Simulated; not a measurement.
Polarisability of the curium ion Cm3+, [Rn] 5f7, at imaginary frequency. Method: non-relativistic Kohn-Sham, LDA (Slater exchange, Perdew-Wang correlation), spin-unpolarised, spherical densities, point nucleus; relativity is left out, which matters for an element this heavy; computed with a radial shooting solver on a logarithmic mesh with Libxc functionals. Response by self-consistent Sternheimer equations with the Hartree and adiabatic LDA kernel.

| w (hartree) | alpha1(iw) (bohr^3) |
|---|---|
| 0.00266 | 8.082 |
| 0.0143 | 8.081 |
| 0.0360 | 8.072 |
| 0.0697 | 8.046 |
| 0.118 | 7.979 |
| 0.186 | 7.834 |
| 0.280 | 7.550 |
| 0.413 | 7.040 |
| 0.605 | 6.213 |
| 0.892 | 5.034 |
| 1.35 | 3.627 |
| 2.12 | 2.265 |
| 3.59 | 1.184 |
| 6.94 | 0.4646 |
| 17.5 | 0.1077 |

Static values: alpha1 = 8.082 bohr^3 (1.198 angstrom^3; uncoupled 16.20). C6 = 60.77, triple-dipole C9 = 345.7 atomic units. One-pole (London) frequency 4 C6 / (3 alpha1^2) = 1.241 hartree, against 1.398 for minus the highest occupied eigenvalue. The dipole shielding factor is 0.969, as the force sum rule N/Z = 0.969 demands.

The run behind this needed 0.88 s on one thread (processor not recorded).
